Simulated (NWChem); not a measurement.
Species: C2H10Ga2O2; SMILES of its parts [GaH2][O]C.[GaH2][O]C

```xyz
16

Ga     0.0000    -1.5089    -0.0440
Ga     0.0000     1.5089    -0.0440
O      1.2323     0.0000     0.0092
C      2.6286     0.0000     0.1428
H      2.9649    -0.8890     0.7024
H      3.1285     0.0000    -0.8418
H      2.9649     0.8890     0.7024
H      0.0000    -2.2588     1.3370
H      0.0000    -2.1718    -1.4674
O     -1.2323     0.0000     0.0092
C     -2.6286     0.0000     0.1428
H     -2.9649     0.8890     0.7024
H     -3.1285     0.0000    -0.8418
H     -2.9649    -0.8890     0.7024
H      0.0000     2.2588     1.3370
H      0.0000     2.1718    -1.4674
```
Atoms are numbered in this order, from 1.

All runs: NWChem. Pople sets run with spherical d functions. The geometry was optimised at PBE0/def2-SVP. Not confirmed as a minimum by frequencies.

For level B3LYP/6-31G*:

```
Item                         Value
---------------------------  -----
highest occupied level (eV)  -7.14
orbital gap (eV)              6.56
```

**Question.** Estimate the same quantities for level PW91/6-31G*.

**Answer.** highest occupied level (eV): -6.02
orbital gap (eV): 4.79
